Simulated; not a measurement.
Hs+, configuration [Rn] 5f14 6d5 7s2.

All-electron calculation, scalar-relativistic Kohn-Sham, LDA (Slater exchange, Perdew-Wang correlation), spin-polarised, spherical densities, point nucleus; open shells are filled with parallel spins first (spin-orbit coupling, left out, can overturn this in heavy ions); hard spherical wall at 1.5 bohr. Program: a radial shooting solver on a logarithmic mesh with Libxc functionals.

Energy parts (eV):
| part | energy |
|---|---|
| total | -1157137.54 |
| kinetic | 1516561.80 |
| electron-nucleus | -3089899.16 |
| Hartree | 433361.29 |
| exchange-correlation | -17161.47 |

Orbitals (lengths in bohr, moments of r in powers of bohr; <r^-3> diverges for s and p1/2):
orbital  occ.  eigenvalue (eV)  <1/r>  <r^-3>
1s up       1        -174835.0  173.7       -
1s down     1        -174835.0  173.7       -
2s up       1        -34814.11  40.88       -
2s down     1        -34813.15  40.88       -
2p up       3        -26627.11  29.83   97580
2p down     3        -26626.20  29.83   97590
3s up       1        -9093.868  14.64       -
3s down     1        -9093.306  14.64       -
3p up       3        -6902.424  11.64   25260
3p down     3        -6901.847  11.64   25260
3d up       5        -5497.032  10.55    2332
3d down     5        -5496.239  10.55    2332
4s up       1        -2417.347  6.387       -
4s down     1        -2416.448  6.386       -
4p up       3        -1710.699  5.248    7170
4p down     3        -1709.829  5.249    7169
4d up       5        -1176.840  4.705   619.3
4d down     5        -1175.851  4.705   619.4
4f up       7        -664.0782  4.351   144.4
4f down     7        -663.1140  4.352   144.5
5s up       1        -493.6670  2.965       -
5s down     1        -491.8153  2.965       -
5p up       3        -267.6493  2.414    1892
5p down     3        -265.9195  2.414    1889
5d up       5         -83.6451  2.024   137.0
5d down     5         -81.8768  2.026   137.0
5f up       7          87.8132  1.646   22.86
5f down     7          89.9570  1.651   23.02
6s up       1          22.5972  1.499       -
6s down     1          25.6844  1.506       -
6p up       3         109.7708  1.448   810.6
6p down     3         113.4964  1.452   816.3
6d up       5         208.2611  1.502   95.01
6d down     0         212.1511  1.502   94.99
6f up       0         327.3342  1.613   29.55
6f down     0         330.9310  1.609   29.40
7s up       1         382.9214  1.714       -
7s down     1         385.7375  1.712       -
7p up       0         504.9367  1.729    1364
7p down     0         507.6057  1.728    1364
7d up       0         622.5061  1.762   148.3
7d down     0         625.1544  1.763   148.5

The highest occupied level is 7s down at 385.74 eV. The configuration is held as typed, so some empty levels lie below it. The density falls to 0.001 e/bohr^3 at r = 1.49 bohr. The pressure on the wall is 261000 GPa.

Cost: the run behind this needed 0.35 s of wall time on one thread (processor not recorded).
